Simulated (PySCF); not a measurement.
# $^{15}$N chemical shifts

No solvent, one conformer, equivalent nuclei averaged, relativity neglected. PBE0/pcSseg-1 with gauge-including orbitals; structure optimised with GFN2-xTB; PySCF.

Shieldings were converted by a linear fit to measured shifts: $^{15}$N: δ = -148.07 − 0.921σ (rms 6.3 ppm, 71 shifts vs CH3NO2, solution or neat liquid). Occasional misses reach two or three times the rms, and more in compound classes unlike the fitted ones.

Q: Give the $^{15}$N shifts of `CC(=O)n1nncc1F`, `Nc1cncc(F)c1`, `Cc1coc(CC[SiH3])n1`, `C=Cn1ccc(F)n1`, `C=C(C)C[C@H](C#N)O[SiH3]`.

A: 
```tsv
compound	environment	δ (ppm)
[CH3:1][C:2](=[O:3])[n:4]1[n:5][n:6][cH:7][c:8]1[F:9]	N6: pyridine-type nitrogen of an azole	-25.0
[CH3:1][C:2](=[O:3])[n:4]1[n:5][n:6][cH:7][c:8]1[F:9]	N5: pyridine-type nitrogen of an azole	-39.1
[CH3:1][C:2](=[O:3])[n:4]1[n:5][n:6][cH:7][c:8]1[F:9]	N4: pyrrole-type ring nitrogen	-132.7
[NH2:1][c:2]1[cH:3][n:4][cH:5][c:6]([F:7])[cH:8]1	N4: pyridine-type ring nitrogen	-54.1
[NH2:1][c:2]1[cH:3][n:4][cH:5][c:6]([F:7])[cH:8]1	N1: aniline-type nitrogen	-329.7
Cc1coc(CC[SiH3])n1	pyridine-type nitrogen of an azole	-117.7
[CH2:1]=[CH:2][n:3]1[cH:4][cH:5][c:6]([F:7])[n:8]1	N8: pyridine-type nitrogen of an azole	-120.6
[CH2:1]=[CH:2][n:3]1[cH:4][cH:5][c:6]([F:7])[n:8]1	N3: pyrrole-type ring nitrogen	-183.6
C=C(C)C[C@H](C#N)O[SiH3]	nitrile nitrogen	-111.3
```

Q: Order these by $^{15}$N shift, lowest first.
A. C1CN1
B. Cc1cc(C(F)(F)F)ns1
C. CO[C@@H]1[C@@H]([SiH3])[C@@H]1CC#N

A: A (-383.8 ppm, amine nitrogen), C (-119.6 ppm, nitrile nitrogen), B (-71.9 ppm, pyridine-type nitrogen of an azole).

Run times: 8 timed runs behind this (PBE0/pcSseg-1 NMR shielding; inputs of 8 to 20 atoms) took 2.9 to 74 s of wall time each (median 37 s), on one thread of various Arm Neoverse and Intel Xeon processors (where recorded). Some hosts were shared with other jobs, which can slow a run.
